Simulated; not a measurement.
How the barrier moves along a series

Four-centre ligand exchange: in every member these bonds form or tighten: H–O, H–Si; these break or loosen: H–H, O–Si. Only the spectator groups change.

Gas-phase electronic energies, without zero-point energy, by CCSD(T) at an estimated basis limit (MP2 extrapolated from triple and quadruple zeta, plus CCSD(T) − MP2 in triple zeta); the program, def2-TZVPP and QZVPP, frozen cores, on PBE0-D4/def2-TZVP structures. Extrapolation: Hartree–Fock as exp(−7.88 √X), correlation as X^−2.97. All energies, in eV, count from the separated reactants, without counterpoise correction; the start and end structures are the complexes reached by relaxing down from the saddle, and deeper ones may exist. Brackets give SMILES, or, where every atom is bracketed, only which atoms are joined. Steps whose reference was doubtful or whose search ended elsewhere are left out.

| reactants | products | start structure | saddle | end structure | saddle by PBE-D4/TZ |
| --- | --- | --- | --- | --- | --- |
| SiHCl₃O ([OH][Si]([Cl])([Cl])[Cl]) + H₂ | SiHCl₃ ([Cl][SiH]([Cl])[Cl]) + H₂O | -0.023 | ? | 0.733 | 2.082 |
| SiH₄O₂ ([OH][SiH2][OH]) + H₂ | SiH₄O ([OH][SiH3]) + H₂O | -0.024 | 2.453 | 0.806 | 2.019 |
| SiNH₅O ([NH2][SiH2][OH]) + H₂ | SiNH₅ ([NH2][SiH3]) + H₂O | -0.030 | 2.419 | 0.709 | 1.975 |
| CH₇NOSi ([CH3][O][SiH2][NH2]) + H₂ | SiNH₅ ([NH2][SiH3]) + CH₄O ([CH3][OH]) | -0.038 | 2.343 | 0.776 | 1.920 |

Problem. What is the height of the saddle for SiHCl₃O ([OH][Si]([Cl])([Cl])[Cl]) + H₂? (An estimate is asked for; the value comes from the calculation.)

Solution. Computed: 2.475 eV relative to the separated reactants, the highest of the series; above its start structure the barrier is 2.475 − (-0.023) ≈ 2.498 eV.

Problem. How do the PBE-D4 saddles lie against the coupled-cluster estimate?

Solution. All lower, by 0.393 to 0.443 eV.

The T1 diagnostic stays at or below 0.012.

For scale, one of the runs: CCSD(T)/def2-TZVPP, 261 basis functions, launched by `dft run in.yaml --threads 4 --pin off --events-out ev --progress --plain --max-ram 9574MiB`. Time: 3.4 min of wall clock on 4 CPU threads of an Intel Xeon; the host was shared. Peak host memory: 6.3 GiB.
